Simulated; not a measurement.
Frontier orbitals of `C#C[SiH](F)F`.

Charge 0, multiplicity 1. The geometry is a stationary point of PBE0-D4/def2-TZVP. Basis def2-TZVPP.

```tsv
functional	HOMO (eV)	LUMO (eV)
r2SCANh	-8.48	-1.15
```

(1) Give HOMO and LUMO (eV) with LDA (SPW92), PBE, revPBE, BLYP, r2SCAN, B97M-V, PBE0, B3LYP, r2SCAN0, HSE06 (plane-wave form), BHLYP, CAM-B3LYP, LC-ωPBE, ωB97X-V, ωB97M-V, HF. (Best estimate.)

## Answers

(1) The program gave:
| functional | HOMO | LUMO |
| --- | --- | --- |
| LDA (SPW92) | -7.96 | -2.03 |
| PBE | -7.76 | -1.75 |
| revPBE | -7.69 | -1.64 |
| BLYP | -7.58 | -1.60 |
| r2SCAN | -8.01 | -1.49 |
| B97M-V | -8.00 | -1.48 |
| PBE0 | -9.01 | -0.80 |
| B3LYP | -8.75 | -1.02 |
| r2SCAN0 | -9.18 | -0.65 |
| HSE06 (plane-wave form) | -8.60 | -1.19 |
| BHLYP | -10.08 | 0.24 |
| CAM-B3LYP | -10.38 | 0.32 |
| LC-ωPBE | -11.85 | 1.52 |
| ωB97X-V | -11.41 | 1.43 |
| ωB97M-V | -11.28 | 1.26 |
| HF | -11.73 | 2.81 |

B3LYP here is the variant with VWN-RPA as its local correlation; programs differ in this. LC-ωPBE has ω = 0.4 bohr⁻¹. Positive LUMOs are unbound and depend on the basis.

Wall-clock times of runs on this molecule (7 atoms): PBE0-D4/def2-TZVPP single point, 2.7 s; wB97X-V/def2-TZVPP single point, 8.5 s; wB97M-V/def2-TZVPP single point, 11 s; PBE0-D4/def2-TZVP vibrational analysis, 67 s. They ran on 2 threads (processor not recorded). The program was a development build.
